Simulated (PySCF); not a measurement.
Zero-point energy (kcal/mol) of eight silicon and germanium compounds: PBE-D3(BJ) beside r2SCAN-D4, computed with PySCF for isolated molecules in the bases named; differences from unrounded values. The eight are the first of their class met in an unordered collection, after screening for sound electronic states; none was chosen by its value. Each level has its own optimised geometry.

| molecule | basis | r2SCAN-D4 | PBE-D3(BJ) | difference |
|---|---|---|---|---|
| F2H5NOSi2, SMILES O([SiH2]N)[SiH](F)F | def2-SVP | 40.07 | … | … |
| CH₁₀FNSi₃, SMILES F[SiH2]C[SiH2]N[SiH3] | def2-SVP | 66.33 | 64.56 | -1.78 |
| CH4FNOSi2, SMILES F[Si@H]1N=CO[SiH2]1 | def2-SVP | 34.75 | 33.72 | -1.03 |
| CH₉N₃Si, SMILES N[SiH](N)CN | def2-SVP | 72.41 | 70.64 | -1.77 |
| Si(H)(F)2(OMe) (CH₄F₂OSi), SMILES CO[SiH](F)F | def2-SVP | 36.09 | 35.05 | -1.05 |
| C2H9FOSi2, SMILES C[Si@H](O)[C@H](F)[SiH3] | def2-SVP | 64.83 | 63.17 | -1.65 |
| C3H12N2Si, SMILES CCN[SiH2]NC | def2-SVP | 96.77 | … | … |
| C₃H₉NSi, SMILES C/N=C/[SiH2]C | def2-SVP | 69.89 | … | … |

Complete the blanks. (An estimate is asked for; the answer gives what the named calculation found.)


- C₃H₉NSi, SMILES C/N=C/[SiH2]C, PBE-D3(BJ): 68.00
- C₃H₉NSi, SMILES C/N=C/[SiH2]C, difference: -1.89
- C3H12N2Si, SMILES CCN[SiH2]NC, PBE-D3(BJ): 94.21
- C3H12N2Si, SMILES CCN[SiH2]NC, difference: -2.56
- F2H5NOSi2, SMILES O([SiH2]N)[SiH](F)F, PBE-D3(BJ): 39.00
- F2H5NOSi2, SMILES O([SiH2]N)[SiH](F)F, difference: -1.08

PBE-D3(BJ) lies below r2SCAN-D4 in 8 and above it in 0 of the eight; the mean signed difference is -1.60 and the largest -2.56 kcal/mol.
